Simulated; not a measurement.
A set of 12 reactions (hydrogenolysis), with CCSD(T)/CBS values in kJ/mol:

```
                                                    reaction      ΔE
                       `CC(F)(Cl)Cl` + H₂ → `FC(Cl)Cl` + CH₄   -41.2
                 `[SiH3]NB[SeH]` + H₂ → `B[SeH]` + `N[SiH3]`    94.1
                `C=C=C[SiH](C)F` + H₂ → `C[SiH2]F` + `C=C=C`     4.7
    `Cl[SiH2]O[SiH](Cl)Cl` + H₂ → `[SiH3]O[SiH](Cl)Cl` + HCl    86.9
                `[BH2][GaH][CH3]` + H₂ → `[BH2][GaH2]` + CH₄   -32.3
               `O[SiH2]C[AsH2]` + H₂ → `[AsH3]` + `C[SiH2]O`   -43.2
      `C[O][GeH]([CH3])[SeH]` + H₂ → `C[O][GeH2][SeH]` + CH₄   -26.2
`[OH][Sn]([F])([F])[SiH3]` + H₂ → `[OH][SnH]([F])[F]` + SiH₄    24.7
               `OC[SiH2][AsH2]` + H₂ → `C[SiH2][AsH2]` + H₂O  -137.0
                             `C=C(C)CO` + H₂ → `C=CCO` + CH₄   -53.1
                   `NC[Se][SiH3]` + H₂ → `C[Se][SiH3]` + NH₃   -91.4
                `C[SiH2][AsH]O` + H₂ → `C[SiH2][AsH2]` + H₂O   -63.2
```

Gas-phase electronic energies from the program, PBE0-D4/def2-TZVP geometries. CCSD(T)/CBS adds triple-zeta CCSD(T) − MP2 to the extrapolated MP2 energy (def2 sets, frozen cores). This one scheme is used for every species. DFT in def2-TZVPP. B3LYP here is the variant with VWN-RPA as its local correlation; programs differ in this. Elements past krypton have def2 core potentials. For As, Ga, Ge, Se, Sn outer-core shells are correlated without core-valence functions, which leaves a few kJ/mol of doubt a bond. Scalar relativity is left out up to krypton. One conformer a species, not always the lowest.

Give the mean, mean absolute and largest difference (level minus CCSD(T)/CBS, kJ/mol) for: B3LYP-D4, ωB97X-V, ωB97M-V, r2SCAN, PBE0, HF/def2-TZVPP, MP2/def2-TZVPP, SCS-MP2/def2-TZVPP, CCSD/def2-TZVPP, MP2/def2-QZVPP, SCS-MP2/def2-QZVPP, HF/CBS(def2), MP2/CBS(def2), CCSD/CBS(def2). (Best estimate.)

The calculation gave: 
```json
{"level": "B3LYP-D4", "mean": "-0.3", "mean absolute": "4.7", "largest": "11.3"}
{"level": "ωB97X-V", "mean": "-1.3", "mean absolute": "4.8", "largest": "9.1"}
{"level": "ωB97M-V", "mean": "-0.5", "mean absolute": "3.3", "largest": "6.8"}
{"level": "r2SCAN", "mean": "0.1", "mean absolute": "3.5", "largest": "7.7"}
{"level": "PBE0", "mean": "-6.0", "mean absolute": "6.3", "largest": "-11.3"}
{"level": "HF/def2-TZVPP", "mean": "-21.9", "mean absolute": "21.9", "largest": "-31.8"}
{"level": "MP2/def2-TZVPP", "mean": "3.8", "mean absolute": "4.3", "largest": "7.5"}
{"level": "SCS-MP2/def2-TZVPP", "mean": "-1.0", "mean absolute": "2.8", "largest": "-9.8"}
{"level": "CCSD/def2-TZVPP", "mean": "-6.2", "mean absolute": "6.2", "largest": "-12.7"}
{"level": "MP2/def2-QZVPP", "mean": "4.7", "mean absolute": "5.1", "largest": "8.0"}
{"level": "SCS-MP2/def2-QZVPP", "mean": "-0.3", "mean absolute": "1.6", "largest": "5.4"}
{"level": "HF/CBS(def2)", "mean": "-22.1", "mean absolute": "22.1", "largest": "-32.1"}
{"level": "MP2/CBS(def2)", "mean": "5.4", "mean absolute": "6.0", "largest": "9.6"}
{"level": "CCSD/CBS(def2)", "mean": "-4.6", "mean absolute": "4.6", "largest": "-6.1"}
```

The largest T1 diagnostic in the set is 0.015, for `[OH][SnH]([F])[F]` (customary mark 0.02).

CCSD(T)/CBS is a level of theory with its own doubt, and the functionals carry their triple-zeta basis error, so these figures describe this set and don't rank the functionals.

Wall times of runs on species here (2 to 13 atoms): PBE0-D4/def2-TZVPP single point (32 runs), 0.05 to 15 s each on 2 to 4 threads, plus one NVIDIA H100 GPU for 2 of the runs; B97M-V/def2-TZVPP single point (24 runs), 0.15 to 22 s each on 2 to 4 threads; wB97M-V/def2-TZVPP single point (32 runs), 0.15 to 26 s each on 2 to 4 threads, plus one NVIDIA H100 GPU for 2 of the runs; CCSD(T)/def2-QZVPP single point (12 runs), 0.15 s to 3.2 min each on 2 to 4 threads, plus one NVIDIA H100 GPU for 2 of the runs; MP2/def2-QZVPP single point (20 runs), 4 to 42 s each on 2 to 4 threads, plus one NVIDIA H100 GPU for 3 of the runs; PBE0-D4/def2-TZVP vibrational analysis (24 runs), 0.15 s to 4.3 min each on 2 to 4 threads. They ran on various AMD EPYC, Arm Neoverse and Intel Xeon processors (where recorded). Some hosts and some GPUs were shared with other jobs. The program was a development build.
